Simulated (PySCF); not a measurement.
Someone meant to run HF/6-31G, IEF-PCM(water) in PySCF on C3H3N2 (SMILES [c]1ncc[nH]1), doublet (typed; the unrestricted solution is spin-contaminated), geometry from GFN2-xTB.

Input for PySCF:
```python
from pyscf import gto, scf, solvent

mol = gto.M(
    atom='''
C     0.507063   -1.037653    0.082046
N    -0.768891   -0.961573    0.120872
C    -1.062533    0.372446    0.002425
C     0.098459    1.082365   -0.108291
N     1.115617    0.149898   -0.054888
H    -2.078682    0.710975    0.006453
H     0.290703    2.130380   -0.216653
H     2.102959    0.337426   -0.108773
''',
    basis='6-31g',
    charge=0,
    spin=1,
    verbose=4,
)

mf = scf.UHF(mol)
mf = mf.PCM()
mf.with_solvent.method = 'IEFPCM-SMD'
mf.with_solvent.eps = 78.3553
mf.kernel()
```

The log (banner, timings and long lists left out):

```
[INPUT]  7 H      0.290703000000   2.130380000000  -0.216653000000 AA    0.549349053589   4.025834741251  -0.409414834065 Bohr   0.0
[INPUT]  8 H      2.102959000000   0.337426000000  -0.108773000000 AA    3.974016561189   0.637642727307  -0.205551179747 Bohr   0.0

nuclear repulsion = 155.834564236122
number of shells = 31
number of NR pGTOs = 122
number of NR cGTOs = 51
basis = 6-31g
ecp = {}

******** <class 'pyscf.solvent._attach_solvent.PCMUHF'> ********
method = PCMUHF
initial guess = minao
damping factor = 0
level_shift factor = 0
DIIS = <class 'pyscf.scf.diis.CDIIS'>
diis_start_cycle = 1
diis_space = 8
diis_damp = 0
SCF conv_tol = 1e-09
SCF conv_tol_grad = None
SCF max_cycles = 50
direct_scf = True
direct_scf_tol = 1e-13
number electrons alpha = 18  beta = 17
******** <class 'pyscf.solvent.pcm.PCM'> (In testing) ********

WARN: PCM is an experimental feature. It is still in testing.
Features and APIs may be changed in the future.

lebedev_order = 29 (302 grids per sphere)
eps = 78.3553
frozen = False
Set gradient conv threshold to 3.16228e-05
Traceback (most recent call last):
  File "input.py", line 24, in <module>
  File "<string>", line 2, in kernel
  File "site-packages/pyscf/scf/hf.py", line 2099, in scf
  File "site-packages/pyscf/scf/hf.py", line 132, in kernel
  File "site-packages/pyscf/solvent/_attach_solvent.py", line 88, in get_veff
  File "site-packages/pyscf/solvent/ddcosmo.py", line 764, in kernel
  File "site-packages/pyscf/solvent/pcm.py", line 470, in _get_vind
  File "site-packages/pyscf/solvent/pcm.py", line 445, in build
RuntimeError: Unknown implicit solvent model: IEFPCM-SMD
```

Problem. Diagnose this run.

Solution. The model's name is misspelt. The program stops before any SCF cycle: `RuntimeError: Unknown implicit solvent model: IEFPCM-SMD`. Mend: 'IEF-PCM'.
```diff
 mf = mf.PCM()
-mf.with_solvent.method = 'IEFPCM-SMD'
+mf.with_solvent.method = 'IEF-PCM'
 mf.with_solvent.eps = 78.3553
```
The mended run converges to -224.06720 Eh.
